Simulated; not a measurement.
The numbers below are computed, except where a source is named.
Q: Coulomb parameter of the 4d shell of the cadmium ion Cd+ in the model configuration [Kr] 4d9 5s1 5p1, as a second difference U = [E(n + 0.5) + E(n - 0.5) - 2 E(n)] / (0.5)^2 with all orbitals relaxed. "Bare": the charge of the atom changes with n. "Screened": the 5p shell takes up the change at fixed total charge, which measures U(4d,4d) + U(5p,5p) - 2 U(4d,5p). Level of theory: scalar-relativistic Kohn-Sham, r2SCAN, spin-unpolarised, spherical densities, finite nucleus; meta-GGA in the generalised Kohn-Sham scheme; Fermi nuclear charge, rms radius 4.6087 fm (a radial shooting solver on a logarithmic mesh with Libxc functionals). Estimate both.

A: U(bare) = 13.604 eV, U(screened by 5p) = 3.795 eV, against the Slater integral F0(4d,4d) = 20.259 eV with frozen orbitals.

Run times: 5 timed runs behind this took 0.09 to 0.1 s of wall time each (median 0.09 s), on one thread (processor not recorded).
